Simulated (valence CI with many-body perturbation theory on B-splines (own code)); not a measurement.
**Db II: electric-dipole lines**

Calculated by configuration interaction combined with many-body perturbation theory (CI+MBPT): four valence electrons over a frozen Dirac-Fock core [Rn] 5f14, radial functions for each j: 7 s, 7 p, 8 d, 6 f, 4 g, 1 h, with the one-electron correlation potential Σ1, the two-electron term Σ2, the three-electron term Σ3, Breit, model QED; selected CI, second order for the rest, scaled by the run's own slope (own B-spline code, finite nucleus).

With an open or low-lying d shell, typical errors are a few hundred cm⁻¹, and configurations can be misplaced against each other by 1,000 to 3,000. Among the levels kept, up to 400 cm⁻¹ of a level comes from second order outside the variational space, and about a tenth of that is noise between levels of different J, which matters for small intervals.

Lines 301 to 350 of 574 in falling wavelength, among levels below 9.779 eV, chosen from the strongest by gf and those to the six lowest levels. Wavelengths and rates use the calculated energies, so an error of 400 cm⁻¹ moves a line at 2205 Å by 0.88 % and its rate by three times that or more. Electric multipoles are in the length gauge, E1 and E2 with the static RPA response of the core. Weak lines are less certain than strong ones. Lines between different terms over intervals too small for the method are left out, as are lines whose strength nearly cancels. Where a level lies close to another of its J and parity, the split of strength between their lines is uncertain. The highest levels of a list are the least certain.

Names give the largest LS component (configuration and term), which can be under half, so a name can repeat, a term be missing and a line seem to break the LS rules; names also repeat where a configuration has a term twice. Letters in brackets count levels of one name in rising energy.

```csv
λ vac (Å),Upper,Lower,A (s⁻¹),S (a.u.) with core polarisation,S without
2205,6d3 7p 5G°_4,6d3 7s 5F_4 [a],3.02e+07,1.44e+00,1.71e+00
2203,6d3 7p 5G°_2 [b],6d2 7s2 3P_2,3.45e+07,9.12e-01,1.14e+00
2198,6d2 7s 7p 5D°_4 [c],6d3 7s 5F_4 [b],1.98e+07,9.34e-01,1.13e+00
2197,6d2 7s 7p 3D°_3 [a],6d3 7s 5F_4 [b],9.93e+07,3.64e+00,4.44e+00
2186,6d2 7s 7p 3F°_4 [a],6d2 7s2 3F_3,3.63e+07,1.68e+00,2.07e+00
2185,6d2 7s 7p 3G°_4 [c],6d3 7s 5F_5,2.81e+07,1.30e+00,1.59e+00
2181,6d2 7s 7p 5P°_1 [b],6d2 7s2 1D_2,1.06e+08,1.62e+00,1.90e+00
2177,6d3 7p 5F°_2,6d3 7s 3G_3,4.21e+07,1.07e+00,1.30e+00
2169,6d2 7s 7p 3D°_3 [d],6d3 7s 3H_4,2.63e+07,9.28e-01,1.03e+00
2168,6d2 7s 7p 5D°_3 [b],6d3 7s 5F_3,2.54e+07,8.96e-01,1.11e+00
2168,6d3 7p 5F°_4 [a],6d3 7s 3G_4,3.05e+07,1.38e+00,1.71e+00
2168,6d3 7p 3D°_1 [a],6d2 7s2 3P_0,8.85e+07,1.34e+00,1.65e+00
2167,6d3 7p 3G°_3,6d3 7s 3G_3,3.95e+07,1.39e+00,1.64e+00
2156,6d2 7s 7p 3G°_3 [a],6d2 7s2 3F_2,1.49e+07,5.15e-01,7.07e-01
2155,6d3 7p 5P°_2,6d3 7s 5P_3,1.90e+08,4.68e+00,5.83e+00
2152,6d3 7p 3D°_1 [b],6d3 7s 5F_1,2.73e+07,4.03e-01,4.88e-01
2144,6d3 7p 3I°_6,6d3 7s 3H_5 [a],1.67e+07,1.06e+00,1.35e+00
2143,6d2 7s 7p 3F°_3 [e],6d3 7s 5P_3,1.10e+08,3.74e+00,4.61e+00
2140,6d2 7s 7p 5S°_2 [b],6d2 7s2 3P_1,4.03e+07,9.75e-01,1.20e+00
2140,6d3 7p 5D°_1 [b],6d3 7s 5P_1,6.25e+07,9.07e-01,1.14e+00
2138,6d2 7s 7p 3D°_3 [c],6d3 7s 3G_3,3.42e+07,1.15e+00,1.42e+00
2132,6d2 7s 7p 3F°_2 [e],6d3 7s 3F_2 [a],4.60e+07,1.10e+00,1.33e+00
2130,6d2 7s 7p 5D°_2 [b],6d2 7s2 3F_2,4.55e+07,1.08e+00,1.36e+00
2124,6d2 7s 7p 3D°_2 [d],6d3 7s 3D_1 [a],7.61e+07,1.80e+00,2.20e+00
2120,6d2 7s 7p 3G°_3 [c],6d2 7s2 3F_3,3.90e+07,1.28e+00,1.58e+00
2108,6d2 7s 7p 3G°_4 [c],6d3 7s 5F_4 [b],3.61e+07,1.50e+00,1.85e+00
2106,6d2 7s 7p 1H°_5,6d3 7s 3G_4,3.83e+07,1.94e+00,2.37e+00
2098,6d2 7s 7p 3F°_2 [b],6d3 7s 5F_1,2.37e+07,5.40e-01,6.66e-01
2092,6d3 7p 5G°_4,6d3 7s 5F_3,2.82e+07,1.15e+00,1.43e+00
2087,6d 7s2 7p 3F°_3 [b],6d2 7s2 3F_2,5.88e+07,1.85e+00,2.21e+00
2085,6d2 7s 8s 5F_2,6d2 7s 7p 5G°_3 [a],7.16e+07,1.60e+00,1.57e+00
2084,6d2 7s 7p 3F°_2 [e],6d3 7s 3G_3,1.12e+08,2.50e+00,2.93e+00
2078,6d2 7s 8s 5F_1,6d2 7s 7p 5G°_2,1.25e+08,1.66e+00,1.56e+00
2073,6d3 7p 3I°_5,6d3 7s 5F_5,9.84e+07,4.76e+00,5.75e+00
2072,6d2 7s 7p 3D°_1 [a],6d2 7s2 3F_2,2.80e+07,3.69e-01,4.52e-01
2068,6d3 7p 5D°_1 [c],6d3 7s 5P_2,9.33e+07,1.22e+00,1.49e+00
2068,6d2 7s 8s 5F_3,6d2 7s 7p 5G°_3 [a],1.52e+08,4.64e+00,4.49e+00
2065,6d3 7p 5D°_3 [a],6d3 7s 3G_4,3.28e+07,9.98e-01,1.15e+00
2064,6d3 7p 3D°_1 [b],6d2 7s2 3P_2,2.44e+07,3.18e-01,3.55e-01
2061,6d2 7s 8s 5F_2,6d2 7s 7p 5G°_2,1.41e+08,3.05e+00,2.93e+00
2059,6d2 7s 7p 3G°_3 [d],6d2 7s2 3F_3,3.42e+07,1.03e+00,1.25e+00
2057,6d3 7p 3G°_3,6d3 7s 5P_2,2.99e+07,8.98e-01,1.05e+00
2053,6d2 7s 7p 5S°_2 [a],6d2 7s2 3F_2,4.54e+07,9.70e-01,1.21e+00
2044,6d3 7p 5G°_3,6d2 7s2 3F_3,2.05e+07,6.05e-01,7.54e-01
2044,6d2 7s 8s 5F_3,6d2 7s 7p 5G°_2,4.42e+07,1.30e+00,1.27e+00
2044,6d2 7s 8s 5F_1,6d 7s2 7p 3D°_1,7.05e+07,8.91e-01,8.66e-01
2043,6d2 7s 7p 3F°_2 [a],6d2 7s2 3P_2,2.54e+07,5.34e-01,6.64e-01
2042,6d3 7p 3H°_4,6d3 7s 5F_5,3.87e+07,1.46e+00,1.81e+00
2037,6d2 7s 7p 3G°_4 [a],6d2 7s2 3F_3,4.68e+07,1.76e+00,2.23e+00
2032,6d3 7p 1F°_3,6d3 7s 5P_3,3.15e+07,9.14e-01,1.10e+00
```

Time and hardware: the calculation behind this needed 6.7 min on one thread of Intel Xeon at 2.3 GHz. The host was shared, so the time is rough.
